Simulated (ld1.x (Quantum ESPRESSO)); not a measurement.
Building the TM potential for aluminium (PBE, non-relativistic).

The input file (ld1.x (Quantum ESPRESSO) 7.5):

```
&input
   title='Al', zed=13., rel=0, dft='PBE', iswitch=3,
   config='[Ne] 3s1 3p2 3d-2',
   nld=3, rlderiv=2.15, eminld=-3.0, emaxld=5.0, deld=0.02
 /
 &inputp
   pseudotype=2, tm=.true., lloc=-1, rcloc=1.90,
   nlcc=.true.,
   file_pseudopw='Al.UPF', file_wfcaegen='ae.wfc', file_wfcncgen='nc.wfc', file_beta='beta', file_chi='chi'
 /
3
3S  1  0   1.00   0.00  1.75  1.75  0.0
3P  2  1   2.00   0.00  1.85  1.85  0.0
3D  3  2  -2.00   0.30  1.95  1.95  0.0
 &test
   configts(1)='3s1 3p2'
 /
```

Command:

```bash
ld1.x < Al.in > Al.out
```

The program printed (shortened: banner, matrices, multipoles, cross overlaps and the repeated all-electron block are left out):

```
Program LD1 v.7.5
     --------------------------- All-electron run ----------------------------

     Al

     atomic number is 13.00
     dft =PBE   lsd =0 sic =0 latt =0  beta=0.20 tr2=1.0E-14
     Exchange-correlation= PBE
                           (   1   4   3   4   0   0   0)
     mesh =1135 r(mesh) = 100.48924 a.u. xmin = -7.00 dx = 0.01250
     1 Ry =  13.60569312 eV

     n l     nl                  e(Ry)          e(Ha)          e(eV)
     1 0     1S 1( 2.00)      -110.9488       -55.4744     -1509.5354
     2 0     2S 1( 2.00)        -8.0494        -4.0247      -109.5182
     2 1     2P 1( 6.00)        -5.2532        -2.6266       -71.4738
     3 0     3S 1( 1.00)        -0.6279        -0.3139        -8.5430
     3 1     3P 1( 2.00)        -0.2460        -0.1230        -3.3464

     final scf error:  8.2E-15 reached in  28 iterations

     Etot =    -484.075871 Ry,    -242.037935 Ha,   -6586.187748 eV

     Ekin =     483.290520 Ry,     241.645260 Ha,    6575.502507 eV
     Encl =   -1154.765190 Ry,    -577.382595 Ha,  -15711.380798 eV
     Eh   =     224.082777 Ry,     112.041389 Ha,    3048.801502 eV
     Exc  =     -36.683979 Ry,     -18.341989 Ha,    -499.110959 eV

     normalization and overlap integrals

     s(1S/1S) =  1.000000  <r> =   0.1205  <r2> =    0.0196  r(max) =   0.0789
     s(2S/2S) =  1.000000  <r> =   0.6275  <r2> =    0.4721  r(max) =   0.4954
     s(2P/2P) =  1.000000  <r> =   0.6032  <r2> =    0.4623  r(max) =   0.4317
     s(3S/3S) =  1.000000  <r> =   2.5013  <r2> =    7.2887  r(max) =   2.0597
     s(3P/3P) =  1.000000  <r> =   3.2847  <r2> =   12.9081  r(max) =   2.5794

     ------------------------ End of All-electron run ------------------------

     --------------------- Generating NC pseudopotential ---------------------

      Generating local potential from pseudized AE potential:
      Matching radius rcloc =   1.9000

      Local pseudo, rcloc= 1.887 Estimated cut-off energy=     6.57 Ry

      Computing core charge for nlcc:

       r > 1.35 : true rho core
       r < 1.35 : rho core = a sin(br)/r    a=   1.58  b=   2.03

      Integrated core pseudo-charge :   1.32

      Wfc   3S  rcut= 1.751  Using Troullier-Martins method

      Wfc   3P  rcut= 1.841  Using Troullier-Martins method

      Wfc   3D  rcut= 1.935  Using Troullier-Martins method

     ------------------- End of pseudopotential generation -------------------

     Computing logarithmic derivative in   2.15183
     Computing logarithmic derivative in   2.15183
     Computing the partial wave expansion
     R is outside the sphere for l=    0 j= 0.00
     R is outside the sphere for l=    1 j= 0.00
     R is outside the sphere for l=    2 j= 0.00

     ---------------------- Testing the pseudopotential ----------------------

     Al

     atomic number is 13.00   valence charge is  3.00
     dft =PBE   lsd =0 sic =0 latt =0  beta=0.20 tr2=1.0E-14
     mesh =1135 r(mesh) = 100.48924 xmin = -7.00 dx = 0.01250

     n l     nl             e AE (Ry)        e PS (Ry)    De AE-PS (Ry)
     1 0     3S   1( 1.00)       -0.62790       -0.62790       -0.00000
     2 1     3P   1( 2.00)       -0.24596       -0.24596       -0.00000

     eps = 2.3E-16  iter =  4

     Etot =    -484.075871 Ry,    -242.037935 Ha,   -6586.187748 eV
     Etotps =    -4.639315 Ry,      -2.319657 Ha,     -63.121092 eV

     Ekin =       1.485806 Ry,       0.742903 Ha,      20.215421 eV
     Encl =      -6.964784 Ry,      -3.482392 Ha,     -94.760710 eV
     Ehrt =       2.705854 Ry,       1.352927 Ha,      36.815013 eV
     Ecxc =      -2.347169 Ry,      -1.173584 Ha,     -31.934857 eV
     (Ecc =      -1.099256 Ry,      -0.549628 Ha,     -14.956138 eV)
     Epseu=       0.480978 Ry,       0.240489 Ha,       6.544040 eV

     ---------------------- End of pseudopotential test ----------------------
```

Generation and configuration tests took about 1.4 s on one core of a shared server CPU.

Transferability test of the new file with ld1.x, input:

```
&input
   title='Al', zed=13., rel=0, dft='PBE', iswitch=2,
   config='[Ne] 3s1 3p2 3d-2'
 /
 &test
   file_pseudo='Al.UPF', nconf=8,
   configts(1)='3s1 3p2',
   configts(2)='3s2 3p1',
   configts(3)='3s2 3p0',
   configts(4)='3s1 3p0',
   configts(5)='3s2 3p1.3',
   configts(6)='3s0 3p3',
   configts(7)='3s2 3p0.5',
   configts(8)='3s1 3p1'
 /
```

```bash
ld1.x < Al.test.in > Al.test.out
```

Pseudopotential blocks of its output, shortened (energy terms left out):

```
     ---------------------- Testing the pseudopotential ----------------------

     n l     nl             e AE (Ry)        e PS (Ry)    De AE-PS (Ry)
     1 0     3S   1( 1.00)       -0.62790       -0.62790       -0.00000
     2 1     3P   1( 2.00)       -0.24596       -0.24596       -0.00000

     eps = 7.3E-17  iter =  4

     Etot =    -484.075871 Ry,    -242.037936 Ha,   -6586.187750 eV
     Etotps =    -4.639315 Ry,      -2.319657 Ha,     -63.121092 eV

     ---------------------- End of pseudopotential test ----------------------

          ---------------------- Testing the pseudopotential ----------------------

     n l     nl             e AE (Ry)        e PS (Ry)    De AE-PS (Ry)
     1 0     3S   1( 2.00)       -0.56816       -0.56869        0.00052
     2 1     3P   1( 1.00)       -0.19991       -0.20008        0.00017

     eps = 1.7E-15  iter =  9

     Etot =    -484.451227 Ry,    -242.225613 Ha,   -6591.294724 eV
     Etotps =    -5.014853 Ry,      -2.507427 Ha,     -68.230551 eV
     dEtot_ae =      -0.375356 Ry
     dEtot_ps =      -0.375538 Ry,   Delta E=       0.000183 Ry

     ---------------------- End of pseudopotential test ----------------------

          ---------------------- Testing the pseudopotential ----------------------

     n l     nl             e AE (Ry)        e PS (Ry)    De AE-PS (Ry)
     1 0     3S   1( 2.00)       -1.08665       -1.08670        0.00005
     2 1     3P   1( 0.00)       -0.66626       -0.66623       -0.00003

     eps = 7.4E-15  iter =  5

     Etot =    -484.027052 Ry,    -242.013526 Ha,   -6585.523531 eV
     Etotps =    -4.590552 Ry,      -2.295276 Ha,     -62.457638 eV
     dEtot_ae =       0.048819 Ry
     dEtot_ps =       0.048763 Ry,   Delta E=       0.000056 Ry

     ---------------------- End of pseudopotential test ----------------------

          ---------------------- Testing the pseudopotential ----------------------

     n l     nl             e AE (Ry)        e PS (Ry)    De AE-PS (Ry)
     1 0     3S   1( 1.00)       -1.74228       -1.73949       -0.00279
     2 1     3P   1( 0.00)       -1.26472       -1.26303       -0.00169

     eps = 9.6E-15  iter =  8

     Etot =    -482.616477 Ry,    -241.308239 Ha,   -6566.331687 eV
     Etotps =    -3.181171 Ry,      -1.590586 Ha,     -43.282038 eV
     dEtot_ae =       1.459394 Ry
     dEtot_ps =       1.458144 Ry,   Delta E=       0.001250 Ry

     ---------------------- End of pseudopotential test ----------------------

          ---------------------- Testing the pseudopotential ----------------------

     n l     nl             e AE (Ry)        e PS (Ry)    De AE-PS (Ry)
     1 0     3S   1( 2.00)       -0.43907       -0.43957        0.00050
     2 1     3P   1( 1.30)       -0.08526       -0.08538        0.00012

     eps = 8.8E-15  iter = 10

     Etot =    -484.493613 Ry,    -242.246807 Ha,   -6591.871424 eV
     Etotps =    -5.057285 Ry,      -2.528642 Ha,     -68.807861 eV
     dEtot_ae =      -0.417742 Ry
     dEtot_ps =      -0.417970 Ry,   Delta E=       0.000228 Ry

     ---------------------- End of pseudopotential test ----------------------

          ---------------------- Testing the pseudopotential ----------------------

     n l     nl             e AE (Ry)        e PS (Ry)    De AE-PS (Ry)
     1 0     3S   1( 0.00)       -0.67934       -0.67868       -0.00066
     2 1     3P   1( 3.00)       -0.28601       -0.28579       -0.00023

     eps = 3.1E-16  iter =  9

     Etot =    -483.688095 Ry,    -241.844047 Ha,   -6580.911787 eV
     Etotps =    -4.251753 Ry,      -2.125877 Ha,     -57.848049 eV
     dEtot_ae =       0.387776 Ry
     dEtot_ps =       0.387562 Ry,   Delta E=       0.000215 Ry

     ---------------------- End of pseudopotential test ----------------------

          ---------------------- Testing the pseudopotential ----------------------

     n l     nl             e AE (Ry)        e PS (Ry)    De AE-PS (Ry)
     1 0     3S   1( 2.00)       -0.81366       -0.81406        0.00040
     2 1     3P   1( 0.50)       -0.41975       -0.41990        0.00015

     eps = 3.5E-15  iter =  7

     Etot =    -484.297604 Ry,    -242.148802 Ha,   -6589.204578 eV
     Etotps =    -4.861144 Ry,      -2.430572 Ha,     -66.139238 eV
     dEtot_ae =      -0.221733 Ry
     dEtot_ps =      -0.221830 Ry,   Delta E=       0.000097 Ry

     ---------------------- End of pseudopotential test ----------------------

          ---------------------- Testing the pseudopotential ----------------------

     n l     nl             e AE (Ry)        e PS (Ry)    De AE-PS (Ry)
     1 0     3S   1( 1.00)       -1.14475       -1.14390       -0.00085
     2 1     3P   1( 1.00)       -0.71685       -0.71635       -0.00050

     eps = 1.6E-15  iter =  7

     Etot =    -483.602832 Ry,    -241.801416 Ha,   -6579.751722 eV
     Etotps =    -4.166466 Ry,      -2.083233 Ha,     -56.687661 eV
     dEtot_ae =       0.473039 Ry
     dEtot_ps =       0.472848 Ry,   Delta E=       0.000191 Ry

     ---------------------- End of pseudopotential test ----------------------
```
